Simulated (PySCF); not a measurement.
**Structure from 2D NMR**

Compound of formula C$_{4}$H$_{7}$N$_{2}$P. Correlations simulated from computed shifts and the bond graph:

HSQC (one-bond C–H):
```csv
δH,δC
8.51,164.9
4.12,40.1
2.72,17.4
```

HMBC (two and three bonds, from the bond graph):
```csv
δH,δC
8.51,176.8
4.12,176.8
2.72,176.8
```

Carbons without hydrogens: δ 176.8.

Level of theory: structure optimised with GFN2-xTB, NMR shieldings at PBE0/pcSseg-1/GIAO, in PySCF 2.14 (non-relativistic, single conformer, rapidly exchanging positions averaged, isolated molecule).

Chemical shifts δ = σref − σ; $^{1}$H (σref 31.72), $^{13}$C (σref 186.93) vs TMS, all at this level.

Exchangeable hydrogens are left out of these lists.

Assemble the structure.

## Answers

`Cn1c(C)pcn1`.

Mapped SMILES: `[CH3:1][c:2]1[p:3][cH:4][n:5][n:6]1[CH3:7]` (H(Xn): hydrogen on atom n).

δC 176.8 is C2, a substituted aromatic carbon next to a ring nitrogen. δC 164.9 is C4, an aromatic CH next to a ring nitrogen (δH 8.51). δC 40.1 is C7, a methyl carbon bonded to N (δH 4.12). δC 17.4 is C1, a methyl carbon on an aromatic ring (δH 2.72). HMBC from δH 8.51 reaches the proton-free carbon C2. HMBC from δH 4.12 reaches the proton-free carbon C2. HMBC from δH 2.72 reaches the proton-free carbon C2.

This is the structure that produced the data.

Shifts are as computed. Against solution values, carbons near 30 ppm lie about +3 ppm off and those near 130 ppm about +5 ppm. Of 1211 compounds with measured shifts, 218 miss one by over three times the rms of a fit or turn the order of signals round; such compounds aren't used in these exercises.

Time and hardware: the PBE0/pcSseg-1 NMR shielding run behind this (14 atoms in its input) took 16 s (wall time) on one thread (processor not recorded).
